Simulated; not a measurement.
Results of a calculation; reference values are marked as such.
The uranium ion U+, 91 electrons, occupied as [Xe] 4f14 5d10 5f3 6s1 6p6 7s2 7p1 (not the ground configuration).

Code: a radial shooting solver on a logarithmic mesh with Libxc functionals. Model: scalar-relativistic Kohn-Sham, XLYP, spin-polarised, spherical densities, finite nucleus; open shells are filled with parallel spins first (spin-orbit coupling, left out, can overturn this in heavy ions); Fermi nuclear charge, rms radius 5.8571 fm.

Energy parts (hartree):
| part | energy |
|---|---|
| total | -27961.9845 |
| kinetic | 32838.8764 |
| electron-nucleus | -70690.8243 |
| Hartree | 10363.6691 |
| exchange-correlation | -473.7058 |

Orbitals (lengths in bohr, moments of r in powers of bohr; r(90%) holds 90 % of the orbital's charge):
orbital,occ.,eigenvalue (hartree),r(90%),<1/r>
1s up,1,-4261.093,0.0253,122.6
1s down,1,-4261.090,0.0253,122.6
2s up,1,-797.2617,0.0896,28.90
2s down,1,-797.2599,0.0896,28.90
2p up,3,-662.9820,0.0874,24.15
2p down,3,-662.9801,0.0874,24.15
3s up,1,-201.6949,0.217,10.66
3s down,1,-201.6829,0.217,10.66
3p up,3,-164.3944,0.228,9.320
3p down,3,-164.3819,0.228,9.320
3d up,5,-131.9004,0.214,8.648
3d down,5,-131.8904,0.214,8.648
4s up,1,-51.77286,0.458,4.650
4s down,1,-51.76326,0.458,4.649
4p up,3,-39.57992,0.498,4.093
4p down,3,-39.57123,0.498,4.093
4d up,5,-27.26836,0.530,3.697
4d down,5,-27.25884,0.529,3.697
4f up,7,-14.21907,0.550,3.353
4f down,7,-14.20575,0.549,3.353
5s up,1,-11.91431,0.942,2.094
5s down,1,-11.87370,0.940,2.098
5p up,3,-8.14875,1.07,1.806
5p down,3,-8.09527,1.07,1.812
5d up,5,-4.17559,1.29,1.496
5d down,5,-4.10446,1.28,1.503
6s up,1,-2.27091,2.05,0.9098
6s down,0,-2.17738,2.07,0.9034
6p up,3,-1.32630,2.51,0.7385
6p down,3,-1.25322,2.55,0.7254
5f up,3,-0.63100,2.16,0.9626
5f down,0,-0.54702,2.23,0.9531
6d up,0,-0.44219,3.87,0.4926
7s up,1,-0.44159,4.91,0.3655
7s down,1,-0.41820,4.99,0.3625
6d down,0,-0.40702,3.97,0.4771
7p up,1,-0.26118,6.41,0.2789
7p down,0,-0.24167,6.66,0.2710

The highest occupied level is 7p up at -7.107 eV. The configuration is held as typed, so some empty levels lie below it. Summed over all electrons, <r^2> = 97.95 bohr^2, which gives a Langevin (diamagnetic) susceptibility term of -77.6 x 10^-6 cm^3/mol. The density falls to 0.001 e/bohr^3 at r = 5.33 bohr. The spin density at the nucleus is 1435 e/bohr^3 (1s 4, 2s 1, 3s -6, 4s 6, 5s -28, 6s 1456, 7s 2).

Time and hardware: the calculation behind this needed 0.49 s of wall time on one thread (processor not recorded).
